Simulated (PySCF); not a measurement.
GeH4OSi, SMILES [OH][Ge][SiH3] (connectivity only; charge and spin as stated), neutral, multiplicity 1. Heavy atoms are numbered as in [Ge:1]([OH:2])[SiH3:4]. Hydrogens are named by the atom that carries them.

Coordinates come from a B3LYP-D3(BJ)/def2-SVP optimisation. One conformer was computed; it need not be the lowest.

Level of theory: HF/def2-TZVPD (PySCF).

Mulliken values depend strongly on the basis, most of all with diffuse functions as here. ESP charges are fitted to the potential on shells at 1.4 to 2.0 van der Waals radii. Atomic charges (e), one atom of each kind:

```
atom        Mulliken  meta-Löwdin  ESP fit    IAO
----------  --------  -----------  -------  -----
Ge1             0.39         0.54     0.11   0.56
O2 (OH)        -0.61        -0.78    -0.53    [?]
H on O2         0.35         0.34     0.35    [?]
Si4 (SiH3)     -0.05         0.28     0.56    [?]
H on Si4       -0.03        -0.12    -0.17  -0.15
```

What belongs in the gaps? (An estimate is asked for; the answer gives what the named calculation found.)


- O2 (OH), IAO: -0.81
- H on O2, IAO: 0.36
- Si4 (SiH3), IAO: 0.38
